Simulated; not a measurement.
## Cost against result

Saddle point of C₂H₆BClO, closed shell (C₂H₆BClO ([CH3][O][B]([CH3])[Cl]) → CH₂BCl ([CH2][B][Cl]) + CH₄O ([CH3][OH]) (still joined by a long B–O bond); bonds formed: O2–H5; bonds broken: C4–H5; bonds weakened to dative contacts: B1–O2), PBE0-D4/def2-TZVP structure:

```
11
angstrom
B -0.4802 0.4040 -0.8667
O 0.7454 0.3595 0.0201
C 1.3042 -0.8855 0.4550
C -1.5577 0.7955 0.0204
H -0.0670 0.9740 0.5636
Cl -0.1960 0.2599 -2.5878
H 2.1824 -0.6714 1.0615
H 1.5922 -1.4498 -0.4325
H 0.5705 -1.4502 1.0330
H -2.4613 1.3093 -0.2837
H -1.6325 0.3548 1.0174
```

Barriers are electronic and count from the start structure reached by relaxing down the imaginary mode.

Computed with an electronic-structure code (basis: as named in each row); correlated methods freeze the cores. B3LYP uses VWN-RPA correlation. Extrapolation: Hartree–Fock as exp(−7.88 √X), correlation as X^−2.97.

Times are rough, for one single point on 4 threads of a shared host (Intel Xeon).

The estimate by CCSD(T) at an estimated basis limit (MP2 extrapolated from triple and quadruple zeta, plus CCSD(T) − MP2 in triple zeta) is 83.78 kcal/mol.

| method | basis | time (s) | barrier (kcal/mol) | method less estimate |
| --- | --- | --- | --- | --- |
| HF | STO-3G | 1 | 127.48 | 43.70 |
| PBE-D4 | STO-3G | 3 | 92.56 | 8.78 |
| SPW92 | def2-SVP | 4 | 72.70 | -11.08 |
| PBE-D4 | def2-SVP | 4 | 76.90 | -6.88 |
| SPW92 | def2-TZVPP | 5 | 72.17 | -11.61 |
| B3LYP-D4 | 6-31G | 5 | 87.08 | 3.30 |
| PBE0-D4 | def2-SVP | 6 | 82.29 | -1.49 |
| PBE-D4 | def2-TZVPP | 6 | 76.18 | -7.60 |
| r2SCAN-D4 | def2-TZVPP | 8 | 80.79 | -2.99 |
| BLYP-D4 | def2-TZVPP | 8 | 79.09 | -4.69 |
| B3LYP-D4 | def2-TZVPP | 8 | 82.84 | -0.93 |
| PBE0-D4 | def2-TZVPP | 10 | 81.13 | -2.65 |
| r2SCAN0-D4 | def2-TZVPP | 11 | 83.80 | 0.02 |
| BHLYP-D4 | def2-TZVPP | 12 | 88.79 | 5.01 |
| wB97M-V | def2-SVP | 14 | 83.53 | -0.25 |
| B97M-V | def2-TZVPP | 17 | 84.30 | 0.52 |
| CAM-B3LYP-D4 | def2-TZVPP | 18 | 84.40 | 0.62 |
| RPA on PBE | def2-TZVPP | 19 | 82.80 | -0.98 |
| CCSD(T) | def2-SVP | 23 | 86.96 | 3.18 |
| wB97X-V | def2-TZVPP | 24 | 84.99 | 1.21 |
| B2PLYP | def2-TZVPP | 24 | 83.60 | -0.18 |
| PBE-QIDH | def2-TZVPP | 24 | 84.14 | 0.36 |
| wB97M-V | def2-TZVPP | 26 | 82.84 | -0.94 |
| MP2 | def2-QZVPP | 96 | 82.29 | -1.48 |
| CCSD(T) | def2-TZVPP | 250 | 83.70 | -0.07 |

All methods are single points on the PBE0-D4 structures.

No T1 diagnostic of these runs exceeds 0.013.

Labels in which every atom is bracketed show which atoms are joined, not bond orders.
